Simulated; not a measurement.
All-electron atom: Pa LXXXIX in 1s1.5 2s1 3d0.5 (fractional occupations, a model configuration). All-electron calculation, scalar-relativistic Kohn-Sham, PBE, spin-polarised, spherical densities, finite nucleus; open shells are filled with parallel spins first (spin-orbit coupling, left out, can overturn this in heavy ions); Fermi nuclear charge, rms radius 5.6995 fm. Program: a radial shooting solver on a logarithmic mesh with Libxc functionals.

Radial electron density D(r) = 4 pi r^2 rho(r):

```
   r/bohr * D(r) (the largest magnitude, 88.8, reaches the edge; | marks zero)
0.0006118 |    *
0.0006788 |    *
0.0007532 |     *
0.0008358 |      *
0.0009274 |       *
 0.001029 |        *
 0.001142 |          *
 0.001267 |           *
 0.001406 |             *
  0.00156 |               *
 0.001731 |                 *
 0.001921 |                   *
 0.002131 |                      *
 0.002365 |                         *
 0.002624 |                           *
 0.002888 |                              *
 0.003205 |                                 *
 0.003556 |                                     *
 0.003946 |                                        *
 0.004378 |                                           *
 0.004858 |                                              *
  0.00539 |                                                 *
 0.005981 |                                                   *
 0.006637 |                                                     *
 0.007364 |                                                      *
 0.008171 |                                                      *
 0.009067 |                                                     *
  0.01006 |                                                   *
  0.01116 |                                                 *
  0.01239 |                                             *
  0.01374 |                                         *
  0.01525 |                                    *
  0.01692 |                               *
  0.01878 |                          *
  0.02083 |                     *
  0.02312 |                 *
  0.02565 |              *
  0.02846 |             *
  0.03158 |            *
  0.03505 |            *
  0.03889 |            *
  0.04315 |            *
  0.04788 |             *
  0.05312 |            *
  0.05895 |           *
  0.06541 |          *
  0.07258 |        *
  0.07989 |       *
  0.08864 |     *
  0.09836 |    *
   0.1091 |   *
   0.1211 |  *
   0.1344 | *
   0.1491 | *
   0.1654 |*
   0.1836 |*
   0.2037 *
    0.226 *
   0.2508 *
   0.2783 *
   0.3088 *
   0.3426 *
   0.3802 *
```

D(r) has 2 maxima, at r = 0.00791, 0.0464 bohr, and minima at 0.0337 bohr, inside which lie 1.60 electrons.

The run behind this took 0.09 s of wall time on one thread (processor not recorded).
